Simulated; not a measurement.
Program: an electronic-structure code. Geometries: PBE0-D4/def2-TZVP. ΔE: electronic, gas phase. CBS: MP2 limit from def2 TZ/QZ plus the TZ coupled-cluster correction, frozen cores. DFT in def2-TZVPP. Each species was taken in one conformer, which may not be the lowest. Close contacts that the SMILES don't draw, and that count in the energies: H···Al 2.01 Å in `[AlH2][SiH2][SiH2][SiH3]`.

Reaction (cleavage of the Si–Si bond): `[AlH2][SiH2][SiH2][SiH3]` + `[OH][Al]([OH])[F]` → `[OH][Al]([F])[O][SiH3]` + `[AlH2][SiH2][SiH3]`

**Question.** Is it downhill or uphill in electronic energy at CCSD(T)/CBS, and by how much? (Best estimate.)

**Answer.** The program gave: Downhill: ΔE = -88.5 kJ/mol.

**Question.** What do these levels give: PBE-D4, revPBE-D4, B97M-V, PBE0-D4, r2SCAN0-D4, BHLYP-D4, PBE, revPBE, PBE0, LC-ωPBE, HF/def2-SVP, SCS-MP2/def2-QZVPP? (Best estimate.)

**Answer.** The program gave: PBE-D4 -54.1, revPBE-D4 -55.1, B97M-V -82.7, PBE0-D4 -65.5, r2SCAN0-D4 -82.3, BHLYP-D4 -104.3, PBE -61.6, revPBE -69.3, PBE0 -72.1, LC-ωPBE -82.8, HF/def2-SVP -142.9, SCS-MP2/def2-QZVPP -106.4 kJ/mol.

Largest T1 diagnostic among the species: 0.014.

In def2-TZVPP, CCSD(T) changes the Hartree–Fock value by +56.1 kJ/mol (the triples alone add +8.6 kJ/mol) and MP2 changes it by +52.1 kJ/mol. From BLYP to BHLYP (50 % exact exchange), in def2-TZVPP and without D4, ΔE moves by −17.6 kJ/mol. At CCSD(T), def2-SVP lies −7.1 kJ/mol from the extrapolated value and def2-TZVPP −2.2 kJ/mol.

Wall-clock times of runs on species here (6 to 13 atoms): revPBE-D4/def2-TZVPP single point (4 runs), 1.5 to 3.3 s each; PBE0-D4/def2-TZVPP single point (4 runs), 2.1 to 5.5 s each; B97M-V/def2-TZVPP single point (4 runs), 6 to 14 s each; PBE0-D4/def2-TZVP vibrational analysis (4 runs), 79 s to 4 min each. They ran on 2 to 4 threads of various Arm Neoverse and Intel Xeon processors (where recorded). Some hosts were shared, so the times are rough. The program was a development build.
